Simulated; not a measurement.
## Relative stability

The two ends of one reaction step of CH$_{7}$Al$_{2}$O$_{4}$, doublet (PBE0-D4/def2-TZVP).

A:

Al1  (-0.009, -0.980, 0.265)
O2  (1.022, 0.161, -0.761)
Al3  (0.570, 1.663, 0.216)
O4  (-0.520, 2.777, -0.458)
O5  (2.035, 2.199, 0.884)
C6  (-1.700, -1.571, -0.500)
H7  (1.968, -0.031, -0.802)
O8  (1.123, -1.992, 1.036)
H9  (-1.428, 2.571, -0.668)
H10  (2.151, 3.079, 1.237)
H11  (-1.535, -2.404, -1.191)
H12  (-2.197, -0.770, -1.054)
H13  (-2.391, -1.915, 0.275)
H14  (0.911, -2.786, 1.521)
(Å)

B:

```xyz
14
angstrom
Al -0.7966 -1.0268 0.6721
O -0.8560 0.7009 0.4559
Al 0.2678 1.9124 0.3190
O 0.1185 3.5901 0.2448
O 1.8751 1.2876 0.2464
C -1.6212 -2.0863 -0.7687
H 1.6421 -0.3534 0.2987
O 1.1812 -1.2379 0.3336
H -0.7211 4.0452 0.2702
H 2.6569 1.8222 0.1170
H -1.2809 -1.7210 -1.7449
H -2.7120 -2.0039 -0.7437
H -1.3704 -3.1485 -0.6990
H 1.6166 -1.7804 0.9987
```

Computed with an electronic-structure code (basis: def2-TZVPP); correlated methods freeze the cores; orbitals are unrestricted. B3LYP uses VWN-RPA correlation.

Task: Which structure is lower at CCSD(T), and by how much? (Judge from chemistry; the value comes from the calculation.)

Result: By the calculation: A, by 10.7 kJ/mol (electronic energy, against the other). By their contacts, A is CH₇Al₂O₄ ([CH3][Al]([OH])[OH][Al]([OH])[OH]) and B is CH₇Al₂O₄ ([CH3][Al]([OH2])[O][Al]([OH])[OH]).

All methods give the same order:

```tsv
method	E(B) − E(A) (kJ/mol)
SPW92	2.9
PBE-D4	16.0
BLYP-D4	8.3
r2SCAN-D4	19.6
B97M-V	14.0
PBE0-D4	17.3
B3LYP-D4	10.3
r2SCAN0-D4	18.9
BHLYP-D4	10.7
CAM-B3LYP-D4	9.4
wB97X-V	15.9
wB97M-V	4.7
B2PLYP	9.8
PBE-QIDH	14.3
RPA on PBE	13.2
HF	13.3
MP2	7.4
CCSD	12.1
CCSD(T)	10.7
```

No T1 diagnostic of these runs exceeds 0.014. ⟨S²⟩ of the unrestricted Hartree–Fock references: 0.75 (a pure state has 0.75).

Labels in which every atom is bracketed show which atoms are joined, not bond orders.

For scale, one of the runs: CCSD(T)/def2-TZVPP, 337 basis functions, launched by `dft run in.yaml --threads 4 --pin off --events-out ev --progress --plain --max-ram 46080MiB --backend cuda --devices 0, --max-vram 37GiB`. Hardware: 4 CPU threads of an AMD EPYC 7R13 and a share of one NVIDIA H100, shared host. Wall time 43 s; peak host memory 0.91 GiB.
